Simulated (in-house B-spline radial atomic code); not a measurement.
## U II (U+): [Ar] 3d10 4s1 4p6 4d10 4f14 5s2 5p6 5d10 5f3 6s2 6p6 6d1 7s2 (with a hole in an inner shell)

Method: Dirac-Hartree-Fock, average of configuration, Fermi nucleus of rms radius 5.8571 fm. Calculated with a B-spline radial code for spherical atoms.

Screening seen three ways: the hydrogenic charge with the same mean radius, Z_r = [3n² - l(l+1)]/(2<r>), the one with the same energy, Z_e = n√(-2ε), and Slater's rules. Values are occupation-weighted means over j. An effective charge above Z reflects the relativistic contraction of the inner shells.

```
shell  electrons   ε (eV)  <r> (bohr)     Z_r    Z_e  Slater
   1s          2  -116500     0.01366  109.82  92.53   91.70
   2s          2   -21986     0.05653  106.14  80.40   87.85
   2p          6   -18624     0.05262   95.02  74.00   87.85
   3s          2  -5665.6      0.1471   91.76  61.22   80.75
   3p          6  -4705.6      0.1504   83.12  55.79   80.75
   3d         10  -3721.9      0.1384   75.89  49.62   70.85
   4s          1  -1518.6      0.3201   74.97  42.26   64.60
   4p          6  -1185.4      0.3407   67.50  37.34   64.60
   4d         10  -817.41       0.355   59.16  31.00   53.85
   4f         14  -443.77      0.3504   51.37  22.84   42.45
   5s          2  -364.54      0.6645   56.43  25.88   35.20
   5p          6  -259.19      0.7396   49.35  21.82   35.20
   5d         10  -131.46      0.8671   39.79  15.54   21.85
   6s          2  -70.323       1.457   37.07  13.64   12.70
   6p          6  -40.744       1.747   30.33  10.38   12.70
   5f          3  -22.998       1.279   24.62   6.50   14.30
   6d          1  -13.433       2.671   19.09   5.96    4.00
   7s          2  -12.028       3.719   19.76   6.58    4.00
```

The least bound orbital is 7s1/2 at -12.03 eV, and it is also the most diffuse (<r> = 3.719 bohr). The part-filled 4s shell lies below the filled 7s shell in orbital energy.

Spin-orbit splittings of the orbital energies (j = l + 1/2 above j = l - 1/2 when positive): 2p 3833 eV, 3p 892.7 eV, 3d 179.8 eV, 4p 237.1 eV, 4d 44.19 eV, 4f 11.47 eV, 5p 57.4 eV, 5d 8.898 eV, 6p 10.66 eV, 5f 0.965 eV, 6d 0.5054 eV.

For the 1s electron the small component carries 12.7 % of the norm, the zero-frequency Breit interaction raises the level by 510.1 eV, self-energy by 350 eV, and vacuum polarisation lowers it by 87.19 eV.

Run time: the calculation behind this needed 2 s of wall time on one thread (processor not recorded).
